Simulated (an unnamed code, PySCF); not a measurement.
H₂Cl₂Si (SMILES Cl[SiH2]Cl), singlet, at a GFN2-xTB geometry, with bond 3-1 at 1.8 times its length. Base run: CASSCF(4,5)/6-31G (PySCF).

Here is a job for PySCF.
```python
from pyscf import gto, scf, mcscf
import numpy

mol = gto.Mole()
mol.atom = '''
    Si   -0.020917   -0.753952    0.036368
    Cl    1.652347    0.358506    0.016596
    Cl   -2.917312    1.406132   -0.128828
    H    -0.068236   -1.502499    1.282925
    H    -0.018401   -1.620385   -1.132286
'''
mol.basis = '6-31g'
mol.charge = 0
mol.spin = 0
mol.verbose = 3
mol.build()

mf = scf.RHF(mol)
mf.kernel()
mc = mcscf.CASSCF(mf, 5, 4)
mc.fix_spin_(ss=0.0)
mc.kernel()
occ = numpy.linalg.eigvalsh(mc.fcisolver.make_rdm1(mc.ci, mc.ncas, mc.nelecas))[::-1]
ss = mc.fcisolver.spin_square(mc.ci, mc.ncas, mc.nelecas)[0]
print('natural occupations', occ.round(4), ' <S^2>', round(ss, 4))
```

Programs used: unnamed code, PySCF; a row that names a program was run with it.

Variants of this job, named by their change:

```
change                                                ΔE vs base (kcal/mol)                           natural occupations  <S^2> of the state        outcome
----------------------------------------------------  ---------------------  --------------------------------------------  ------------------  -------------
base                                                                  0.000                      1.99 1.61 0.39 0.01 0.00                0.00      converged
active space = 8 electrons, 9 orbitals                               -17.70  1.99 1.99 1.98 1.65 0.35 0.02 0.01 0.01 0.00                0.00      converged
orbitals = fixed (CASCI); correction = SC-NEVPT2                      -74.0                      2.00 1.75 0.25 0.00 0.00                0.00      converged
active space = 6 electrons, 6 orbitals                                    …                                             …                0.00      converged
code = unnamed                                                             …                                             -                   -      converged
code = unnamed; correction = SC-NEVPT2, all electrons                  -74.4                                             -                   -      converged
active space = 10 electrons, 8 orbitals                                   -                                             -                   -  not converged
conv_tol = 1e-5                                                       0.001                      1.99 1.61 0.39 0.01 0.00                0.00      converged
active space = 2 electrons, 3 orbitals                                    …                                             …                0.00      converged
correction = SC-NEVPT2                                                -72.9                      1.99 1.61 0.39 0.01 0.00                0.00      converged
orbitals = fixed (CASCI)                                              18.07                      2.00 1.75 0.25 0.00 0.00                0.00      converged
```

Fill in the missing entries.


- active space = 6 electrons, 6 orbitals, ΔE vs base (kcal/mol): -4.92
- active space = 6 electrons, 6 orbitals, natural occupations: 1.99 1.99 1.65 0.35 0.01 0.01
- code = unnamed, ΔE vs base (kcal/mol): -5.77
- active space = 2 electrons, 3 orbitals, ΔE vs base (kcal/mol): 5.28
- active space = 2 electrons, 3 orbitals, natural occupations: 1.58 0.42 0.00

Active orbitals are taken around the Fermi level unless the row says otherwise; CASSCF can end in different local minima, and two programs can end on different orbitals. State-averaged rows give the lowest state.
